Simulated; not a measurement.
Ts, 117 electrons, occupied as [Rn] 5f14 6d10 7s2 7p4.5 6f0.5 (fractional occupations, a model configuration).

Method: scalar-relativistic Kohn-Sham, LDA (Slater exchange, Perdew-Wang correlation), spin-unpolarised, spherical densities, finite nucleus; Fermi nuclear charge, rms radius 6.13 fm (estimated from 0.836 A^(1/3) + 0.57 fm); computed with a radial shooting solver on a logarithmic mesh with Libxc functionals.

Energy parts (eV):
| part | energy |
|---|---|
| total | -1438482.12 |
| kinetic | 1986950.88 |
| electron-nucleus | -3907918.37 |
| Hartree | 502036.57 |
| exchange-correlation | -19551.20 |

Orbitals (lengths in bohr, moments of r in powers of bohr; r(90%) holds 90 % of the orbital's charge):
| orbital | occ. | eigenvalue (eV) | <1/r> | r(90%) | <r^2> | <r> |
|---|---|---|---|---|---|---|
| 1s | 2 | -217120.6 | 211.5 | 0.0173 | 0.0001194 | 0.008973 |
| 2s | 2 | -45243.29 | 49.85 | 0.0601 | 0.001725 | 0.03776 |
| 2p | 6 | -32819.58 | 33.37 | 0.0647 | 0.001901 | 0.03921 |
| 3s | 2 | -12272.08 | 17.49 | 0.147 | 0.01136 | 0.09928 |
| 3p | 6 | -8979.488 | 13.09 | 0.166 | 0.01423 | 0.1105 |
| 3d | 10 | -7165.638 | 11.66 | 0.159 | 0.01228 | 0.1026 |
| 4s | 2 | -3598.486 | 7.608 | 0.303 | 0.05064 | 0.2117 |
| 4p | 6 | -2535.345 | 5.982 | 0.348 | 0.06636 | 0.2417 |
| 4d | 10 | -1847.304 | 5.320 | 0.367 | 0.07179 | 0.2500 |
| 4f | 14 | -1232.654 | 4.944 | 0.358 | 0.06411 | 0.2361 |
| 5s | 2 | -988.5937 | 3.627 | 0.582 | 0.1917 | 0.4140 |
| 5p | 6 | -629.3040 | 2.894 | 0.686 | 0.2642 | 0.4853 |
| 5d | 10 | -373.8985 | 2.478 | 0.781 | 0.3348 | 0.5441 |
| 6s | 2 | -210.0528 | 1.696 | 1.15 | 0.7499 | 0.8211 |
| 5f | 14 | -143.7574 | 2.067 | 0.931 | 0.4509 | 0.6252 |
| 6p | 6 | -106.8473 | 1.300 | 1.45 | 1.169 | 1.024 |
| 6d | 10 | -34.8273 | 0.9632 | 1.97 | 2.060 | 1.348 |
| 7s | 2 | -28.2037 | 0.6963 | 2.66 | 3.870 | 1.861 |
| 7p | 4.5 | -9.3589 | 0.4564 | 4.05 | 8.603 | 2.755 |
| 7d | 0 | -0.6761 | 0.1733 | 15.0 | 90.86 | 8.129 |
| 6f | 0.5 | -0.2869 | 0.03967 | 36.0 | 779.3 | 27.05 |
| 7f | 0 | -0.0291 | 0.03029 | 57.4 | 1830 | 40.11 |

The highest occupied level is 6f at -0.287 eV. The configuration is held as typed, so some empty levels lie below it. The electron density at the nucleus is 6.484e+07 e/bohr^3 (large components only). The density falls to 0.001 e/bohr^3 at r = 4.67 bohr. Summed over all electrons, <r^2> = 479.2 bohr^2, which gives a Langevin (diamagnetic) susceptibility term of -380 x 10^-6 cm^3/mol.

Run time: the run behind this took 0.27 s (wall time) on one thread (processor not recorded).
